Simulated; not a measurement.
Reactions of GaH₅OSSi (`[OH][Ga]([SiH3])[SH]`).

Program: an electronic-structure code. Geometries: PBE0-D4/def2-TZVP. ΔE: electronic, gas phase. CCSD(T)/CBS adds triple-zeta CCSD(T) − MP2 to the extrapolated MP2 energy (def2 sets, frozen cores). This one scheme is used for every species. DFT in def2-TZVPP. For Br, Ga outer-core shells are correlated without core-valence functions, which leaves a few kJ/mol of doubt a bond. Scalar relativity is left out up to krypton. Each species was taken in one conformer, which may not be the lowest.

| reaction | CCSD(T)/CBS(def2) (kJ/mol) |
| --- | --- |
| `[OH][Ga]([SiH3])[SH]` → `[OH][GaH][SH]` + `[SiH2]` | 261 |
| `[OH][Ga]([SiH3])[SH]` + `B[SiH2][SiH3]` → `B[SiH2][SiH2][SiH3]` + `[OH][GaH][SH]` | 16 |
| `[OH][Ga]([SiH3])[SH]` + HBr → `[OH][Ga]([SH])[Br]` + SiH₄ | -98 |
| `[OH][Ga]([SiH3])[SH]` + `C=C` → `C=[CH][Ga]([OH])[SiH3]` + H₂S | 97 |
| `[OH][Ga]([SiH3])[SH]` + `O[SiH3]` → `[OH][Ga]([SH])[O][SiH3]` + SiH₄ | -48 |
| `[OH][Ga]([SiH3])[SH]` + `C=N[SiH2]N` → `C=N[SiH](N)[SiH3]` + `[OH][GaH][SH]` | ? |
| `[OH][Ga]([SiH3])[SH]` + `C[O][Al]([OH])[OH]` → `C[O][Al]([OH])[O][SiH3]` + `[OH][GaH][SH]` | ? |
| `[OH][Ga]([SiH3])[SH]` + `CNC` → `C[N](C)[Ga]([OH])[SH]` + SiH₄ | -14 |

(1) Fill in the missing values. (Best estimate.)

Largest T1 diagnostic: 0.014, for `B[SiH2][SiH2][SiH3]`.

Answers

(1) The calculation gave: `[OH][Ga]([SiH3])[SH]` + `C=N[SiH2]N` → `C=N[SiH](N)[SiH3]` + `[OH][GaH][SH]`: +29.4 kJ/mol; `[OH][Ga]([SiH3])[SH]` + `C[O][Al]([OH])[OH]` → `C[O][Al]([OH])[O][SiH3]` + `[OH][GaH][SH]`: -83.2 kJ/mol.

Wall times of runs on species here (2 to 14 atoms): PBE0-D4/def2-TZVPP single point (19 runs), 0.25 to 4.5 s each on 2 to 4 threads, plus one NVIDIA H100 GPU for 2 of the runs; PBE0-D4/def2-TZVP vibrational analysis (17 runs), 0.9 s to 3 min each on 2 to 4 threads, plus one NVIDIA H100 GPU for one of the runs. They ran on various AMD EPYC, Arm Neoverse and Intel Xeon processors (where recorded). Some hosts and some GPUs were shared with other jobs. The program was a development build.
